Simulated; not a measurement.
Reaction (formal exchange of groups at a Ge–C bond): `[CH3][Zn][CH2][CH2][GeH3]` + `[SiH3][GeH2][SiH2][GeH2][SiH3]` → `[SiH3][GeH2][SiH2][GeH2][SiH2][GeH3]` + `C[CH2][Zn][CH3]`

Isolated molecules relaxed with PBE0-D4/def2-TZVP; ΔE leaves out vibrations. CBS: MP2 limit from def2 TZ/QZ plus the TZ coupled-cluster correction, frozen cores. Functionals use def2-TZVPP. B3LYP here is the variant with VWN-RPA as its local correlation; programs differ in this. For Ge outer-core shells are correlated without core-valence functions, which leaves a few kJ/mol of doubt a bond. Scalar relativity is left out up to krypton. One conformer a species, not always the lowest.

CCSD(T)/CBS gives -38.9 kJ/mol.

**Question.** Another level gave -50.4 kJ/mol. Which?
A. B3LYP-D4/def2-TZVPP
B. PBE-D4/def2-TZVPP
C. SCS-MP2/def2-TZVPP
D. CAM-B3LYP-D4/def2-TZVPP

**Answer.** B. PBE-D4 -50.4, CAM-B3LYP-D4 -41.4, B3LYP-D4 -45.6, SCS-MP2/def2-TZVPP -33.8 kJ/mol.

Largest T1 diagnostic among the species: 0.013.

Leaving LDA and LC-ωPBE aside and taking each functional with its dispersion term where it has one, the values, not all of them listed here, spread over 11.2 kJ/mol, from PBE-D4 to B2PLYP. The D4 term adds −4.4 kJ/mol with B3LYP and −3.1 kJ/mol with PBE0; it sums over pairs of atoms, weighted by their polarisabilities, and B3LYP, whose exchange is more repulsive, gets the larger term.

CCSD(T)/CBS has its own doubt, a few kJ/mol and more with outer-core shells, so smaller differences from it don't rank the levels.

Wall times of runs on species here (12 to 20 atoms): PBE0-D4/def2-TZVPP single point (4 runs), 1.6 to 11 s each on 2 to 6 threads, plus one NVIDIA H100 GPU for 3 of the runs; PBE0-D4/def2-TZVP vibrational analysis (2 runs), 99 s to 3.3 min each on one NVIDIA H100 GPU, with 2 threads. The processor was AMD EPYC 7R13 (where recorded). Some hosts and some GPUs were shared, so the times are rough. The program was a development build.
